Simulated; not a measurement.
Input (PBE0/6-31G*):

Input:
```yaml
crystal:
  periodic: [false, false, false]
  atoms:
    - {symbol: Li, position_ang: [-0.00000000, -0.00000000, -2.05571537]}
    - {symbol: C, position_ang: [-0.00000000, -0.00000000, -0.15006635]}
    - {symbol: N, position_ang: [0.00000000, 0.00000000, 1.00964918]}
basis:
  gaussian:
    orbitals: 6-31G*
hamiltonian:
  xc: {name: PBE0}
```

Output:

```
Functional definition: PBE0
integrals: 0.01 GiB planned
470 factors; their error is unknown
mean field: 0.09 GiB planned
mean field evaluation 1: about -2723.9029 eV, gradient 3.7e1 eV
mean field evaluation 2: about -2716.6156 eV, gradient 6.5e1 eV
mean field evaluation 4: about -2727.4634 eV, gradient 4.4e0 eV
mean field evaluation 8: about -2727.5006 eV, gradient 1.5e-2 eV
mean field -2727.50060937 eV, -100.2337986280 hartree, gradient 1.4e-5 eV, S^2 0.000000; 0 other end points of the search recorded, 0 dependent functions left out
reference -2727.50064479 eV, -100.2337999297 hartree; 8, 8 occupied and 37, 37 virtual orbitals, 470 factors
Total energy: -2727.50064479 eV, -100.2337999297 hartree
```
